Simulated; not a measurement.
`OCC[SiH2]S` + `N[SiH3]` → `[SiH3]N[SiH2]S` + ethanol  (ligand exchange at the Si–C bond)

Program: an electronic-structure code. Geometries: PBE0-D4/def2-TZVP. ΔE: electronic, gas phase. CCSD(T)/CBS is the MP2 limit (def2-TZVPP, def2-QZVPP) plus CCSD(T) − MP2 in def2-TZVPP, frozen cores. This one scheme is used for every species. DFT in def2-TZVPP. B3LYP here is the variant with VWN-RPA as its local correlation; programs differ in this. One conformer a species, not always the lowest.

Problem. Is it downhill or uphill in electronic energy at CCSD(T)/CBS, and by how much? (Best estimate.)

Solution. The calculation gave: Downhill: ΔE = -67.4 kJ/mol.

Problem. What do these levels give: PBE-D4, r2SCAN-D4, B3LYP-D4, PBE0, B3LYP, HF/def2-TZVPP, MP2/def2-TZVPP, SCS-MP2/def2-TZVPP, HF/def2-QZVPP, MP2/def2-QZVPP, HF/CBS(def2), MP2/CBS(def2)? (An estimate is asked.)

Solution. The calculation gave: PBE-D4 -61.1, r2SCAN-D4 -66.2, B3LYP-D4 -68.7, PBE0 -64.8, B3LYP -71.3, HF/def2-TZVPP -80.5, MP2/def2-TZVPP -67.3, SCS-MP2/def2-TZVPP -70.3, HF/def2-QZVPP -81.9, MP2/def2-QZVPP -67.8, HF/CBS(def2) -82.1, MP2/CBS(def2) -67.4 kJ/mol.

Largest T1 diagnostic among the species: 0.011.

In def2-TZVPP, CCSD(T) changes the Hartree–Fock value by +13.2 kJ/mol (the triples alone add +1.6 kJ/mol) and MP2 changes it by +13.2 kJ/mol.

Wall times of runs on species here (7 to 13 atoms): PBE-D4/def2-TZVPP single point (4 runs), 0.65 to 2.7 s each; CCSD(T)/def2-TZVPP single point (4 runs), 3.6 s to 3.3 min each. They ran on 2 to 4 threads of Arm Neoverse V2 (where recorded). Some hosts were shared, so the times are rough. The program was a development build.
